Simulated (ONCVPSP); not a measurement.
Plane-wave convergence, ONCV potential for radon (Rn)

Rn (Z = 86), optimised norm-conserving Vanderbilt (ONCV), made with ONCVPSP 4.0.1 (PBE, scalar-relativistic). Core [Xe] 4f14 5d10, reference 6s2 6p6. Waves: 6s: rc 1.50 bohr, ncon 4, nbas 8, qcut 3.3 1/bohr, 2 projectors, debl 1.8 Ha; 6p: rc 2.25 bohr, ncon 4, nbas 7, qcut 3 1/bohr, 2 projectors, debl 3.1 Ha; d scattering state at 0.32 Ha: rc 2.40 bohr, ncon 3, nbas 7, qcut 4.4 1/bohr, 2 projectors, debl 1.9 Ha. Local part: polynomial inside 1.20 bohr (lpopt 5, dvloc0 0 Ha). Core correction: none.

Problem. For each optimised wave give the share of its norm inside rc, the residual kinetic energy above qcut (Ha) and the cutoffs (Ha) for errors of 10, 1, 0.1 and 0.01 mHa per electron.

Solution.

```
         wave  norm inside rc  residual KE  10 mHa  1 mHa  0.1 mHa     0.01 mHa
           6s           0.280      2.3e-02     7.1   27.4     70.4        101.6
s projector 2           0.130      6.7e-02    25.8   92.0    107.3        138.5
           6p           0.452      7.2e-03     3.2   20.7     28.0         33.2
p projector 2           0.148      8.7e-02     9.7   28.2     35.2         39.4
d projector 1           0.265      2.7e-05     2.0    2.6      6.2         31.6
d projector 2           0.160      4.4e-03     4.4   37.5     59.4  not reached
```

The occupied waves need 27 Ha and 70 Ha for 1 and 0.1 mHa. The cutoffs count occupied waves only; projector 2 of the s channel, the hardest unoccupied one, needs 92 Ha at the loose tolerance. Note: ghosts flagged at negative energy: s at -102.0 eV, p at -5.7 eV; GHOST(+) flagged for d at 45.1 eV, s at 172.5 eV. A true bound ghost makes a file unfit for plane-wave use. 4 of 4 tests not solved or not reliable.

Cost: the ONCVPSP run behind this took 3.7 s on one thread (processor not recorded).
